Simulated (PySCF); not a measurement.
Ga(H)2(OH)(PH3) (GaH₆OP), SMILES P.[GaH2][OH] (of its parts, which are bonded in the computed structure), neutral, multiplicity 1.

Geometry: B3LYP-D3(BJ)/def2-SVP. The structure was generated by enumeration; whether it is a known compound was not checked.

Two levels are set side by side: TDA-PBE/def2-SVPD (PySCF) and TDA-LC-ωPBE/def2-SVPD (PySCF). Vertical, same geometry. The lowest singlet is HOMO→LUMO 80 %, HOMO→LUMO+1 19 % with PBE and HOMO→LUMO+1 40 %, HOMO→LUMO+2 38 % with the other functional; states are paired by order. Differences are taken from unrounded values.

```csv
quantity,TDA-LC-ωPBE
lowest singlet excitation (eV),7.01
lowest triplet excitation (TDA) (eV),6.15
first bright state (f over 0.05) (eV),7.64
its oscillator strength,0.15
```

Task: What does TDA-PBE give, and how far is it from TDA-LC-ωPBE? (Estimate from the structure and the level; the computed values follow.)

Result: 
```csv
quantity,TDA-PBE,TDA-PBE minus TDA-LC-ωPBE
lowest singlet excitation (eV),5.46,-1.55
lowest triplet excitation (TDA) (eV),5.13,-1.02
first bright state (f over 0.05) (eV),6.07,-1.57
its oscillator strength,0.08,-0.07
```

A lower first singlet is the usual sign of a functional without exact exchange. Differences between two approximate levels are no errors against the true value.

Rough cost on one machine, each run with all the roots and properties that it gave: TDA-LC-ωPBE against TDA-PBE about 3 times.
